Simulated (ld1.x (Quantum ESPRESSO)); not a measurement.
**Building the ultrasoft potential for Pu (Z = 94) (LDA (PZ), fully relativistic).**

ld1.x (Quantum ESPRESSO) 7.5 input, shortened:

```
&input
   title='Pu', zed=94., rel=2, dft='PZ', iswitch=3,
   config='[Rn] 5f6 6d0 7s0 7p0', rel_dist='average'
 /
 &inputp
   pseudotype=3, tm=.true., lloc=-1, rcloc=2.48,
   nlcc=.false.
 /
8
7S  1  0   0.00   0.00  2.70  2.85  0.0
7S  1  0   0.00  -0.55  2.70  2.85  0.0
7P  2  1   0.00   0.00  3.10  3.70  0.0
7P  2  1   0.00   1.65  3.10  3.70  0.0
6D  3  2   0.00   0.00  2.45  3.05  0.0
6D  3  2   0.00   2.35  2.45  3.05  0.0
5F  4  3   6.00   0.00  1.60  1.75  0.0
5F  4  3   0.00  -0.25  1.60  1.75  0.0
 &test
   configts(1)='5f6 6d0 7s0 7p0'
 /
```

Open shells are filled in proportion to 2j + 1 (rel_dist='average').

All-electron outer shells of the reference configuration (LDA (PZ), scalar-relativistic, ld1.x):

```tsv
shell	level (eV)	outermost node (bohr)	outermost maximum (bohr)
6s	-62.74	0.75	1.29
6p	-35.98	0.85	1.56
5f	-15.45	0.42	0.99
7s	-14.73	1.67	3.10
6d	-13.35	1.03	2.27
7p	-9.62	2.10	4.03
```

Calculated quality:

- Ghost test: ghost states, extra bound levels that the all-electron valence spectrum of the same l lacks: d3/2 at -17.4 eV, d5/2 at -16.3 eV, p3/2 at -15.3 eV, p1/2 at -12.6 eV, p1/2 at -2.63 eV (s not tested); a true bound ghost makes a file unfit for plane-wave use (spherical-Bessel basis up to 400 Ry, 20 bohr box)
- Configuration tests: test run stopped at test 1 of 7 (negative rho)
- Lowest eigenvalue of the overlap operator: -0.04 (s channel); it is negative, so in a basis up to 400 Ry S is not positive definite and the file is unfit for use

Note: ghost states, extra bound levels that the all-electron valence spectrum of the same l lacks: d3/2 at -17.4 eV, d5/2 at -16.3 eV, p3/2 at -15.3 eV, p1/2 at -12.6 eV, p1/2 at -2.63 eV (s not tested). A true bound ghost makes a file unfit for plane-wave use. Its overlap operator is not positive definite in a basis up to 400 Ry (lowest eigenvalue s -0.04), so the file is unfit for use: the generalised eigenproblem breaks down once the basis is large enough, and its test numbers describe a broken file.

Generation and tests took about 1.9 s on one core of a shared server CPU.
